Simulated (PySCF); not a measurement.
Positional isomers: propene amino. Gas-phase values, no solvent. One relaxed conformer stands for each flexible species; it need not be the lowest. Strings in code marks are SMILES.

Method: r2SCAN-D4/def2-TZVP in PySCF. Delta-SCF ions had no search for a lower state. Excitations are Tamm–Dancoff values on a coarser integration grid. The basis has no diffuse functions, so Rydberg states are missing or too high.

| species | vertical ionisation energy (Delta-SCF) (eV) | T1 excitation (TDA) (eV) | S1–T1 gap (TDA) (eV) | brightest of the four lowest singlets (TDA) (eV) |
|---|---|---|---|---|
| `C=C(C)N` | 7.99 | 4.06 | 1.87 | [?] |
| `C=CCN` | – | 4.36 | 1.13 | – |
| `C(=C\N)/C` | 7.80 | [?] | 2.09 | 6.99 |
| `C/C=C\N` | 7.83 | 3.98 | 1.77 | [?] |

**Question.** Complete the blanks.

**Answer.** 
- `C=C(C)N`, brightest of the four lowest singlets (TDA) (eV): 6.90
- `C(=C\N)/C`, T1 excitation (TDA) (eV): 3.95
- `C/C=C\N`, brightest of the four lowest singlets (TDA) (eV): 7.06
